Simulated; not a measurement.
Species: Fm IV. Configuration: [Rn] 5f(5/2: 6, 7/2: 5).

Method: Dirac Kohn-Sham, PBE, spin-unpolarised, spherical densities, finite nucleus; Fermi nuclear charge, rms radius 5.89 fm (estimated from 0.836 A^(1/3) + 0.57 fm); computed with a radial shooting solver on a logarithmic mesh with Libxc functionals.

Energy parts (eV):
total: -949121.09
kinetic: 1221512.16
electron-nucleus: -2502375.63
Hartree: 346979.57
exchange-correlation: -15237.19

Orbitals (lengths in bohr, moments of r in powers of bohr; r(90%) holds 90 % of the orbital's charge):
| orbital | occ. | eigenvalue (eV) | <r> | <r^2> | r(90%) | <1/r> |
|---|---|---|---|---|---|---|
| 1s1/2 | 2 | -142167.1 | 0.01201 | 0.0002052 | 0.0225 | 143.4 |
| 2s1/2 | 2 | -27455.96 | 0.04948 | 0.002977 | 0.0789 | 37.02 |
| 2p1/2 | 2 | -26595.98 | 0.03950 | 0.002004 | 0.0677 | 37.10 |
| 2p3/2 | 4 | -20749.86 | 0.05089 | 0.003160 | 0.0828 | 25.12 |
| 3s1/2 | 2 | -7131.312 | 0.1294 | 0.01934 | 0.192 | 13.32 |
| 3p1/2 | 2 | -6728.282 | 0.1208 | 0.01719 | 0.184 | 13.26 |
| 3p3/2 | 4 | -5352.139 | 0.1412 | 0.02321 | 0.212 | 10.07 |
| 3d3/2 | 4 | -4716.639 | 0.1211 | 0.01722 | 0.188 | 9.977 |
| 3d5/2 | 6 | -4452.204 | 0.1270 | 0.01880 | 0.196 | 9.396 |
| 4s1/2 | 2 | -1922.577 | 0.2792 | 0.08818 | 0.400 | 5.717 |
| 4p1/2 | 2 | -1734.227 | 0.2760 | 0.08689 | 0.400 | 5.613 |
| 4p3/2 | 4 | -1360.661 | 0.3147 | 0.1125 | 0.454 | 4.524 |
| 4d3/2 | 4 | -1062.943 | 0.3084 | 0.1095 | 0.456 | 4.352 |
| 4d5/2 | 6 | -996.6119 | 0.3195 | 0.1173 | 0.471 | 4.147 |
| 4f5/2 | 6 | -604.3188 | 0.3022 | 0.1061 | 0.464 | 3.909 |
| 4f7/2 | 8 | -585.8958 | 0.3075 | 0.1097 | 0.471 | 3.832 |
| 5s1/2 | 2 | -463.9742 | 0.5675 | 0.3603 | 0.800 | 2.595 |
| 5p1/2 | 2 | -385.9779 | 0.5842 | 0.3835 | 0.830 | 2.485 |
| 5p3/2 | 4 | -289.2366 | 0.6655 | 0.4972 | 0.945 | 2.068 |
| 5d3/2 | 4 | -174.8881 | 0.7271 | 0.6004 | 1.05 | 1.849 |
| 5d5/2 | 6 | -160.5515 | 0.7547 | 0.6470 | 1.10 | 1.767 |
| 5f5/2 | 6 | -35.5462 | 1.049 | 1.331 | 1.66 | 1.266 |
| 5f7/2 | 5 | -33.4668 | 1.081 | 1.418 | 1.72 | 1.229 |
| 6s1/2 | 2 | -88.6241 | 1.242 | 1.724 | 1.76 | 1.087 |
| 6p1/2 | 2 | -65.0199 | 1.373 | 2.116 | 1.97 | 0.9706 |
| 6p3/2 | 4 | -49.3679 | 1.621 | 2.949 | 2.34 | 0.7951 |

The highest occupied level is 5f7/2 at -33.467 eV. For comparison, the ionisation energy in NIST's Atomic Spectra Database is 39.3 eV (semi-empirical). In exact Kohn-Sham theory the highest level is minus the ionisation energy, but local and semilocal functionals leave it too shallow, through self-interaction and a potential that decays too fast; potentials with the right tail come closer.

Beside tabulated values, note that spin-unpolarised runs miss the spin-polarisation part of the exchange energy of open shells.

The run behind this took 0.26 s of wall time on one thread (processor not recorded).
